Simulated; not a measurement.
Q: Lr52+, configuration [Kr] 4d10 4f5. Method: Dirac Kohn-Sham, BLYP, spin-unpolarised, spherical densities, finite nucleus; open shells fill j = l - 1/2 first; Fermi nuclear charge, rms radius 5.95 fm (estimated from 0.836 A^(1/3) + 0.57 fm); computed with a radial shooting solver on a logarithmic mesh with Libxc functionals. Some entries of the table are withheld. Estimate them.

| orbital | occ. | eigenvalue (eV) | r(max) (bohr) | <r^2> (bohr^2) |
|---|---|---|---|---|
| 1s1/2 | 2 | -155763.3 | 0.006496 | (1) |
| 2s1/2 | 2 | -32427.31 | 0.04045 | 0.002698 |
| 2p1/2 | 2 | -31533.91 | 0.02770 | 0.001799 |
| 2p3/2 | 4 | -24698.43 | 0.03819 | 0.002950 |
| 3s1/2 | 2 | -10262.81 | 0.1149 | 0.01743 |
| 3p1/2 | 2 | -9845.215 | 0.1054 | 0.01541 |
| 3p3/2 | 4 | -8205.362 | 0.1257 | 0.02120 |
| 3d3/2 | 4 | -7556.950 | 0.09570 | 0.01565 |
| 3d5/2 | 6 | -7248.501 | 0.1009 | 0.01715 |
| 4s1/2 | 2 | -4366.790 | 0.2493 | 0.07364 |
| 4p1/2 | 2 | -4172.302 | 0.2435 | (2) |
| 4p3/2 | 4 | -3667.146 | 0.2780 | (3) |
| 4d3/2 | 4 | (4) | 0.2622 | (5) |
| 4d5/2 | 6 | (6) | 0.2712 | (7) |
| 4f5/2 | 5 | -2902.937 | 0.2188 | 0.07393 |
| 4f7/2 | 0 | -2873.907 | 0.2224 | 0.07608 |

A: 
(1) 1s1/2 <r^2> (bohr^2): 0.0001871
(2) 4p1/2 <r^2> (bohr^2): 0.07152
(3) 4p3/2 <r^2> (bohr^2): 0.09146
(4) 4d3/2 eigenvalue (eV): -3366.911
(5) 4d3/2 <r^2> (bohr^2): 0.08531
(6) 4d5/2 eigenvalue (eV): -3273.338
(7) 4d5/2 <r^2> (bohr^2): 0.09069

The run behind this needed 0.11 s of wall time on one thread (processor not recorded).
